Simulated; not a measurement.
**A barrier at the coupled-cluster level**

Start structure (CH₃BCl₃F₃Sn, closed shell), relaxed at PBE0-D4/def2-TZVP:

| atom | x (Å) | y (Å) | z (Å) |
| --- | --- | --- | --- |
| B1 | 0.5941 | -2.4880 | -0.1894 |
| F2 | 0.4620 | -2.1328 | 1.0711 |
| F3 | -0.3615 | -2.1857 | -1.0423 |
| F4 | 1.6107 | -3.2199 | -0.5671 |
| Sn5 | 0.4268 | 1.6217 | -0.1807 |
| C6 | -1.3575 | 0.7198 | 0.4981 |
| Cl7 | 0.0989 | 2.9604 | -2.0301 |
| Cl8 | 1.4292 | 2.9348 | 1.4286 |
| Cl9 | 2.0350 | 0.0650 | -0.8121 |
| H10 | -1.7557 | 0.0998 | -0.3029 |
| H11 | -1.1247 | 0.1117 | 1.3703 |
| H12 | -2.0574 | 1.5130 | 0.7564 |

The step: CH₃Cl₃Sn ([CH3][Sn]([Cl])([Cl])[Cl]) + BF₃ ([F][B]([F])[F]) → CH₃BCl₃F₃Sn ([CH3][B]1([F])[F][Sn]([Cl])([Cl])([Cl])[F]1); bonds formed: B1–C6, F2–Sn5, F3–Sn5; bonds broken: Sn5–C6; bonds weakened to dative contacts: B1–F2, B1–F3. Program: an electronic-structure code. Basis: def2-TZVPP and def2-QZVPP. Cores are frozen in the correlated methods. Filled d shells of the heavier atoms are correlated. Core potentials replace the inner electrons of the atoms past krypton. The def2 sets are not built for correlating such inner shells, so the correlated values are less sure here. Extrapolation: Hartree–Fock as exp(−7.88 √X), correlation as X^−2.97. Energies below are by CCSD(T) at an estimated basis limit (MP2 extrapolated from triple and quadruple zeta, plus CCSD(T) − MP2 in triple zeta).

(1) What are the electronic barrier and the energy of the step, from the start structure to the end structure? (An estimate is asked for; the value comes from the calculation.)

T1 diagnostic: at most 0.013.

## Answers

(1) The calculation gives: Barrier 1.822 eV; step energy 1.001 eV (uphill); reverse barrier, their difference, 0.821 eV. Barrier and step energy count from the start structure, the reverse barrier from the end structure.

The saddle point: One imaginary mode of 214i cm⁻¹.
| pair | start (Å) | saddle (Å) | end (Å) |
| --- | --- | --- | --- |
| B1–C6 | 3.82 | 1.79 | 1.56 |
| F2–Sn5 | 3.96 | 2.43 | 2.25 |
| F3–Sn5 | 3.98 | 2.42 | 2.03 |
| B1–F2 | 1.32 | 1.41 | 1.46 |
| B1–F3 | 1.32 | 1.41 | 1.63 |
| Sn5–C6 | 2.11 | 2.38 | 4.00 |

Zero-point energy (harmonic, PBE0-D4): ZPE is 1.445 eV at the start and 1.431 eV at the saddle, so the barrier goes from 1.822 to 1.807 eV.

Ligand swaps between two centres remove the fluorinated layer in thermal atomic layer etching, and scramble precursors in the gas phase.

Labels in which every atom is bracketed show which atoms are joined, not bond orders.

For scale, one of the runs: CCSD(T)/def2-TZVPP, 373 basis functions, launched by `dft run in.yaml --threads 4 --pin off --events-out ev --progress --plain --max-ram 66560MiB --backend cuda --devices 0, --max-vram 37GiB`. Hardware: 4 CPU threads of an AMD EPYC 7R13 and a share of one NVIDIA H100, shared host. Wall time 37 s; peak host memory 0.91 GiB.
